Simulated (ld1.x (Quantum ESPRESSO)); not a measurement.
**Before and after: RRKJ potential for Es (Z = 99)**

ld1.x (Quantum ESPRESSO) 7.5 input, shortened:

```
&input
   title='Es', zed=99., rel=1, dft='PZ', iswitch=3,
   config='[Rn] 5f11 6d0.5 7s1.5 7p0'
 /
 &inputp
   pseudotype=2, tm=.false., rho0=0.01, lloc=0,
   nlcc=.true., rcore=1.25
 /
4
6P  2  1   6.00   0.00  2.80  2.80  0.0
6D  3  2   0.50   0.00  4.15  4.15  0.0
5F  4  3  11.00   0.00  1.45  1.45  0.0
7S  1  0   1.50   0.00  2.55  2.55  0.0
 &test
   configts(1)='5f11 6p6 6d0.5 7s1.5 7p0'
 /
```

Change: wave 5f (bound): rc 1.45 bohr becomes 5f (bound): rc 1.60 bohr.

Cutoffs: the cutoffs (Ry, on a coarse ladder) from which the occupation-weighted sum of valence levels, in a spherical-Bessel basis at the reference potential, stays within 10 and 1 mRy of its value at 400 Ry; they do not see the model core or the augmentation charge, which bear on the density cutoff. Errors are all-electron minus pseudo energies relative to the spin-unpolarised reference configuration.

**Question.** What does the change do?

**Answer.** The potential gets softer (100 Ry and 140 Ry → 90 Ry and 120 Ry); of the 9 tests that both files solve, the error grows in 0 and shrinks in 1 by more than 15 % and 0.3 meV (median size 10.4 → 9.3 meV); neither file shows a bound ghost. A larger radius leaves more room for a smooth pseudo-wave, so fewer plane waves are needed.

| quantity | base | changed |
| --- | --- | --- |
| cutoff, loose | 100 Ry | 90 Ry |
| cutoff, tight | 140 Ry | 120 Ry |
| loose cutoff by channel (10 mRy a level) | p 12 Ry, d 8 Ry, f 90 Ry, s 8 Ry | p 12 Ry, d 8 Ry, f 80 Ry, s 8 Ry |
| bound ghosts | none | none |
| error for 5f11 6p6 6d0 7s2 7p0, meV [ΔE -1.71 eV] | +3.7 | +3.7 |
| error for 5f11 6p6 6d0 7s1 7p0, meV [ΔE 5.23 eV] | +5.6 | +5.9 |
| error for 5f11 6p6 6d0 7s0 7p0, meV [ΔE 17.98 eV] | -10 | -9.3 |
| error for 5f11 6p6 6d0 7s1.5 7p0, meV [ΔE 1.07 eV] | +4.8 | +5.2 |
| error for 5f9 6p6 6d0 7s0 7p0, meV [ΔE 86.83 eV] | -1405 | -1185 |
| error for 5f11 6p6 6d1 7s1 7p0, meV [ΔE 1.71 eV] | -0.7 | -0.6 |
| error for 5f11 6p6 6d0 7s0 7p2, meV [ΔE 5.60 eV] | -417 | -416 |
| error for 5f11 6p6 6d0.5 7s1.5 7p0 (spin-polarised), meV [ΔE -1.31 eV] | +510 | +490 |
| error for 5f11 6p6 6d0 7s2 7p0 (spin-polarised), meV [ΔE -2.84 eV] | +523 | +502 |
| s: phases at 4.48 bohr within 0.05 rad from the reference energy up to (Ry; the scan ends near 5) | 0.7 | 0.7 |
| p: phases at 4.48 bohr within 0.05 rad from the reference energy up to (Ry; the scan ends near 5) | n/a | n/a |
| d: phases at 4.48 bohr within 0.05 rad from the reference energy up to (Ry; the scan ends near 5) | 0.6 | 0.6 |
| f: phases at 4.48 bohr within 0.05 rad from the reference energy up to (Ry; the scan ends near 5) | 0.4 | 0.4 |

Time and hardware: of two timed runs behind this, the shorter needed 3.4 s of wall time and the longer 4.7 s, on one thread (processor not recorded).
